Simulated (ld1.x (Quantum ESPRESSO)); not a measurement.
# Varying the TM potential for rhenium (Re)

Base potential:

rhenium (Re), norm-conserving Troullier–Martins (Kleinman–Bylander form), made with ld1.x (Quantum ESPRESSO) 7.5 (PBE, scalar-relativistic). Core [Kr] 4d10 4f14, reference 5s2 5p6 5d5 6s2 6p0. Waves: 5s (bound): rc 1.75 bohr; 5p (bound): rc 1.25 bohr; 5d (bound): rc 1.35 bohr. Local part: the d channel. Core correction: a·sin(br)/r model core, default radius (core density twice the valence density).

Occupied shells without a wave of their own: 6s. They enter only through the test configuration that unscreens the potential, and ld1.x also counts them in the model core charge.

All-electron outer shells of the reference configuration (PBE, scalar-relativistic, ld1.x):

```json
{"shell": "4d", "level (eV)": "-255.33", "outermost node (bohr)": "0.21", "outermost maximum (bohr)": "0.44"}
{"shell": "5s", "level (eV)": "-85.25", "outermost node (bohr)": "0.52", "outermost maximum (bohr)": "0.93"}
{"shell": "5p", "level (eV)": "-47.01", "outermost node (bohr)": "0.56", "outermost maximum (bohr)": "1.06"}
{"shell": "4f", "level (eV)": "-42.31", "outermost node (bohr)": "–", "outermost maximum (bohr)": "0.41"}
{"shell": "6s", "level (eV)": "-5.94", "outermost node (bohr)": "1.24", "outermost maximum (bohr)": "2.57"}
{"shell": "5d", "level (eV)": "-5.37", "outermost node (bohr)": "0.62", "outermost maximum (bohr)": "1.41"}
{"shell": "6p", "level (eV)": "-1.32", "outermost node (bohr)": "1.48", "outermost maximum (bohr)": "3.65"}
```

Cutoffs, loose and tight: the cutoffs (Ry, on a coarse ladder) from which the occupation-weighted sum of valence levels, in a spherical-Bessel basis at the reference potential, stays within 10 and 1 mRy of its value at 400 Ry. They do not see the model core or the augmentation charge, which bear on the density cutoff. Test errors are all-electron minus pseudo excitation energies from the reference, over the configurations 5s2 5p6 5d5 6s1 6p0; 5s2 5p6 5d5 6s0 6p0; 5s2 5p6 5d4 6s0 6p0; 5s2 5p6 5d5.5 6s1.5 6p0; 5s1 5p6 5d5 6s2 6p0; 5s2 5p6 5d6 6s0 6p0; 5s2 5p6 5d3 6s0 6p0. A dash means not determined; rows that change the core or the reference have their own tests. The largest error is taken over the tests solved by every variant that gives reliable tests at all: 5s2 5p6 5d5 6s0 6p0; 5s2 5p6 5d5 6s1 6p0; 5s2 5p6 5d5.5 6s1.5 6p0; 5s2 5p6 5d6 6s0 6p0.

With those shells counted twice in exchange and correlation these files are broken, and their errors move erratically; no question is asked of them.

A true bound ghost makes a file unfit for plane-wave use even where its test errors are small: the radial tests pick states by their node count and pass the ghost by. Where a test does run into it, the solver fails or the error is huge.

```csv
change,outcome,"cutoff, loose","cutoff, tight",bound ghosts,largest test error (meV)
base,"generated, misses its reference levels by 0.45 eV",110 Ry,140 Ry,p,+900
"all radii but the core radius scaled by about 0.75 (s 1.32, p 0.94, d 1.02 bohr)",failed: the pseudo-atom did not reach self-consistency,–,–,–,–
"all radii but the core radius scaled by about 0.90 (s 1.58, p 1.12, d 1.22 bohr)","generated, misses its reference levels by 0.31 eV",110 Ry,180 Ry,p,+501
"all radii but the core radius scaled by about 1.10 (s 1.92, p 1.38, d 1.48 bohr)","generated, misses its reference levels by 0.17 eV",100 Ry,120 Ry,p,+172
"all radii but the core radius scaled by about 1.26 (s 2.22, p 1.58, d 1.70 bohr)","generated, misses its reference levels by 0.76 eV",50 Ry,90 Ry,p,-2842
"all radii but the core radius scaled by about 1.39 (s 2.44, p 1.74, d 1.88 bohr)","generated, misses its reference levels by 1.14 eV",45 Ry,60 Ry,none,-3996
```

Reading the sweep of the scale of all radii but the core radius (base = 1) (base included, trends over the rows without a ghost): Bound ghosts are found at 0.9, 1, 1.1, 1.26. The generation fails at 0.75.

Run times: 6 timed runs behind this (1 unconverged or failed) lasted 1.8 to 2.8 s of wall time each (median 2.3 s), on one thread (processor not recorded).
